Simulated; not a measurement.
Coupled-cluster diagnostics for the cluster NbO2⁻.

Geometry of the singlet (r2SCAN-D4/def2-TZVPD):

```xyz
3

Nb    0.5640   -0.1101   -0.4052
O    -1.0884    0.0188   -0.9101
O     0.5244    0.0912    1.3153
```

In the def2 sets Nb takes a core potential; there is no spin–orbit coupling. Correlated methods freeze 2 core orbitals; core or outer-core shells of Nb are correlated, in sets that lack core-valence functions. In CCSD on the charge -1 quintet the largest single amplitude is 0.27, so its Hartree–Fock determinant may place the open shell otherwise than the density functionals do. The geometry of the singlet was relaxed on an unsound state (restricted singlet, unstable towards broken spin symmetry). At PBE0-D4/def2-TZVPD a broken-symmetry singlet of charge -1 lies 0.17 eV below the triplet, each at its own geometry. At PBE0-D4/def2-TZVPD a broken-symmetry singlet of charge -1 lies 2.99 eV below the quintet, each at its own geometry. The structure comes from a short search, and lower isomers may exist.

Geometry of the charge -1 triplet (r2SCAN-D4/def2-TZVPD):

```csv
atom,x (Å),y (Å),z (Å)
Nb1,0.3373,0.2841,0.4783
O2,-0.8784,1.1132,-0.4841
O3,0.5411,-1.3973,0.0058
```

Geometry of the charge -1 quintet (r2SCAN-D4/def2-TZVPD):

| atom | x (Å) | y (Å) | z (Å) |
| --- | --- | --- | --- |
| Nb1 | 0.1215 | 0.1006 | 0.1473 |
| O2 | -0.8633 | 1.5175 | -0.4825 |
| O3 | 0.7418 | -1.6181 | 0.3352 |

(1) Estimate the CCSD(T) correlation energy, the shares of MP2 and (T), T1 and the reference's ⟨S²⟩ for: charge -1, singlet, own geometry in def2-TZVPPD; charge -1, triplet, own geometry in def2-TZVPPD; charge -1, quintet, own geometry in def2-TZVPPD; charge 0, doublet, vertical in def2-TZVPPD; and the rough time on 4 threads of Arm Neoverse V2 on a shared host.

Answers

(1) 
| state | basis | correlation (eV) | MP2 share (%) | (T) share (%) | T1 | ⟨S²⟩ (pure) | wall time | remarks |
| --- | --- | --- | --- | --- | --- | --- | --- | --- |
| charge -1, singlet, own geometry | def2-TZVPPD | -27.090 | 99.2 | 6.5 | 0.034 | 0.00 (0.00) | 6 s | restricted SCF unstable |
| charge -1, triplet, own geometry | def2-TZVPPD | -25.753 | 98.7 | 5.8 | 0.035 | 2.05 (2.00) | 12 s | – |
| charge -1, quintet, own geometry | def2-TZVPPD | -24.481 | 94.1 | 5.8 | 0.076 | 6.07 (6.00) | 28 s | large T1 (0.076) |
| charge 0, doublet, vertical | def2-TZVPPD | -26.100 | 99.1 | 6.3 | 0.041 | 0.94 (0.75) | 12 s | spin-contaminated (⟨S²⟩ 0.94) |
Customary marks for T1 are 0.02 (closed shells), 0.045 (open shells) and about 0.05 (3d metals). T1 exceeds 0.02 in 4 of 4 rows and 0.045 in 1; the higher it lies, the less the single-reference result can be trusted.
